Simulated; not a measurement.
Values are calculated unless marked as measured or tabulated.
U LXII, 31 electrons, occupied as [Ar] 3d10 4s2 4p1. Code: a radial shooting solver on a logarithmic mesh with Libxc functionals. Model: scalar-relativistic Kohn-Sham, r2SCAN, spin-polarised, spherical densities, finite nucleus; open shells are filled with parallel spins first (spin-orbit coupling, left out, can overturn this in heavy ions); meta-GGA in the generalised Kohn-Sham scheme; Fermi nuclear charge, rms radius 5.8571 fm.

Radial electron density D(r) = 4 pi r^2 rho(r):

```
   r/bohr * D(r) (the largest magnitude, 176, reaches the edge; | marks zero)
 0.001247 |        *
 0.001585 |           *
 0.002015 |               *
 0.002541 |                    *
  0.00323 |                         *
 0.004074 |                              *
 0.005179 |                                   *
 0.006531 |                                       *
 0.008303 |                                        *
  0.01047 |                                        *
  0.01331 |                                     *
  0.01692 |                                   *
  0.02134 |                                    *
  0.02713 |                                           *
  0.03421 |                                                   *
  0.04349 |                                                      *
  0.05485 |                                                 *
  0.06973 |                                         *
  0.08794 |                                         *
   0.1118 |                                               *
   0.1421 |                                           *
   0.1792 |                          *
   0.2278 |            *
   0.2873 |      *
   0.3653 |  *
   0.4606 |*
   0.5856 *
   0.7385 *
```

D(r) has 3 maxima, at r = 0.00850, 0.0421, 0.119 bohr, and minima at 0.0175, 0.0780 bohr, inside which lie 1.85, 10.90 electrons.

The calculation behind this took 0.14 s of wall time on one thread (processor not recorded).
